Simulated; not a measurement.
Values are calculated unless marked as measured or tabulated.
Species: Bk+. Configuration: [Rn] 5f9 7d1 (not the ground configuration).

Level of theory: scalar-relativistic Kohn-Sham, PBE, spin-unpolarised, spherical densities, finite nucleus; Fermi nuclear charge, rms radius 5.82 fm (estimated from 0.836 A^(1/3) + 0.57 fm) (a radial shooting solver on a logarithmic mesh with Libxc functionals).

Energy parts (eV):
total: -872059.64
kinetic: 1048731.09
electron-nucleus: -2227943.88
Hartree: 321291.91
exchange-correlation: -14138.77

Orbitals (lengths in bohr, moments of r in powers of bohr; <r^-3> diverges for s and p1/2):
1s: occ. 2; eigenvalue (eV) -132068.3
2s: occ. 2; eigenvalue (eV) -25217.03
2p: occ. 6; eigenvalue (eV) -20550.62; <r^-3> 59690
3s: occ. 2; eigenvalue (eV) -6481.397
3p: occ. 6; eigenvalue (eV) -5201.640; <r^-3> 14790
3d: occ. 10; eigenvalue (eV) -4177.955; <r^-3> 1561
4s: occ. 2; eigenvalue (eV) -1708.374
4p: occ. 6; eigenvalue (eV) -1291.083; <r^-3> 3998
4d: occ. 10; eigenvalue (eV) -901.5013; <r^-3> 389.0
4f: occ. 14; eigenvalue (eV) -500.0651; <r^-3> 88.88
5s: occ. 2; eigenvalue (eV) -394.6961
5p: occ. 6; eigenvalue (eV) -262.3904; <r^-3> 1003
5d: occ. 10; eigenvalue (eV) -131.4332; <r^-3> 81.09
6s: occ. 2; eigenvalue (eV) -64.4127
6p: occ. 6; eigenvalue (eV) -33.8491; <r^-3> 150.0
5f: occ. 9; eigenvalue (eV) -13.6314; <r^-3> 8.845
7d: occ. 1; eigenvalue (eV) -3.4406; <r^-3> 0.6668

The highest occupied level is 7d at -3.441 eV. The electron density at the nucleus is 1.055e+07 e/bohr^3 (large components only).

The run behind this took 0.26 s on one thread (processor not recorded).
